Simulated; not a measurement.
`C[CH](C)[GaH2]` → `C[CH]C`• + `[GaH2]`•  (homolysis of the C–Ga bond)

Program: an electronic-structure code. Geometries: PBE0-D4/def2-TZVP. ΔE: electronic, gas phase. CBS: MP2 limit from def2 TZ/QZ plus the TZ coupled-cluster correction, frozen cores. DFT in def2-TZVPP. B3LYP here is the variant with VWN-RPA as its local correlation; programs differ in this. HSE06 is defined as in plane-wave codes. No spin–orbit coupling; open shells (•) take unrestricted orbitals. For Ga outer-core shells are correlated without core-valence functions, which leaves a few kJ/mol of doubt a bond. Scalar relativity is left out up to krypton.

`C[CH](C)[GaH2]`:

Z-matrix (Å, degrees):
```
C
C 1 1.525
H 1 1.095 2 111.5
H 1 1.097 2 111.2 3 119.1
H 1 1.093 2 112.2 3 -120.3
C 2 1.525 1 111.8 3 -61.9
Ga 2 1.986 1 112.9 3 66.5
H 2 1.101 1 107.8 3 179.7
H 6 1.093 2 112.2 1 -177.8
H 6 1.097 2 111.2 1 -57.1
H 6 1.095 2 111.5 1 61.9
H 7 1.577 2 120.4 1 26.5
H 7 1.577 2 120.4 1 -154.9
```

`C[CH]C`•:

Cartesian coordinates in Å:
```
C 0.063 0.621 -1.133
C -0.567 0.174 0.131
C 0.192 -0.643 1.106
H 1.053 1.058 -0.954
H -0.545 1.361 -1.656
H 0.224 -0.216 -1.830
H -1.642 0.261 0.242
H 1.182 -0.215 1.301
H -0.331 -0.737 2.059
H 0.371 -1.664 0.734
```

`[GaH2]`•:

Z-matrix (Å, degrees):
```
Ga
H 1 1.593
H 1 1.593 2 120.6
```

| level | ΔE (kcal/mol) | difference from CCSD(T)/CBS |
| --- | --- | --- |
| LDA (SPW92) | 78.7 | 3.9 |
| PBE-D4 | 67.0 | -7.8 |
| revPBE-D4 | 65.2 | -9.6 |
| BLYP-D4 | 63.9 | -10.9 |
| r2SCAN-D4 | 63.2 | -11.6 |
| B97M-V | 67.1 | -7.7 |
| PBE0-D4 | 66.8 | -8.0 |
| B3LYP-D4 | 65.0 | -9.8 |
| r2SCANh-D4 | 63.1 | -11.7 |
| r2SCAN0-D4 | 62.9 | -11.9 |
| CAM-B3LYP-D4 | 66.5 | -8.3 |
| ωB97X-V | 71.0 | -3.8 |
| ωB97M-V | 69.6 | -5.2 |
| B2PLYP | 66.3 | -8.5 |
| PBE | 64.5 | -10.3 |
| revPBE | 59.3 | -15.5 |
| BLYP | 58.7 | -16.1 |
| r2SCAN | 62.6 | -12.2 |
| PBE0 | 64.7 | -10.1 |
| B3LYP | 61.0 | -13.8 |
| r2SCANh | 62.4 | -12.4 |
| r2SCAN0 | 62.2 | -12.6 |
| HSE06 | 64.7 | -10.1 |
| BHLYP | 60.9 | -13.9 |
| CAM-B3LYP | 64.2 | -10.6 |
| LC-ωPBE | 66.7 | -8.1 |
| HF/def2-SVP | 43.1 | -31.7 |
| MP2/def2-SVP | 71.6 | -3.2 |
| CCSD(T)/def2-SVP | 67.9 | -6.9 |
| HF/def2-TZVPP | 41.8 | -33.0 |
| MP2/def2-TZVPP | 75.7 | 0.9 |
| SCS-MP2/def2-TZVPP | 73.9 | -0.9 |
| CCSD/def2-TZVPP | 68.8 | -6.0 |
| CCSD(T)/def2-TZVPP | 71.3 | -3.5 |
| HF/def2-QZVPP | 41.5 | -33.3 |
| MP2/def2-QZVPP | 77.6 | 2.8 |
| SCS-MP2/def2-QZVPP | 75.8 | 1.0 |
| HF/CBS(def2) | 41.4 | -33.4 |
| MP2/CBS(def2) | 79.1 | 4.3 |
| CCSD/CBS(def2) | 72.2 | -2.6 |
| CCSD(T)/CBS | 74.8 | 0 |

Largest T1 diagnostic among the species: 0.015.

From BLYP to BHLYP (50 % exact exchange), in def2-TZVPP and without D4, ΔE moves by +2.2 kcal/mol. The D4 term adds +4.1 kcal/mol with B3LYP and +2.2 kcal/mol with PBE0; it sums over pairs of atoms, weighted by their polarisabilities, and B3LYP, whose exchange is more repulsive, gets the larger term. In def2-TZVPP, CCSD(T) changes the Hartree–Fock value by +29.5 kcal/mol (the triples alone add +2.6 kcal/mol) and MP2 changes it by +33.9 kcal/mol; breaking electron pairs costs correlation energy, which Hartree–Fock lacks.

CCSD(T)/CBS has its own doubt, a few kJ/mol and more with outer-core shells, so smaller differences from it don't rank the levels.

Wall times of runs on species here (3 to 13 atoms): BLYP-D4/def2-TZVPP single point (3 runs), 1.6 to 2.4 s each; PBE0-D4/def2-TZVPP single point (3 runs), 1.2 to 3.3 s each; r2SCAN-D4/def2-TZVPP single point (3 runs), 2.9 to 5 s each; wB97X-V/def2-TZVPP single point (3 runs), 5.5 to 8 s each; MP2/def2-QZVPP single point (2 runs), 18 to 23 s each; CCSD(T)/def2-TZVPP single point (3 runs), 5 s to 6.4 min each. They ran on 2 to 4 threads of Arm Neoverse V2 (where recorded). Some hosts were shared, and the program was a development build.
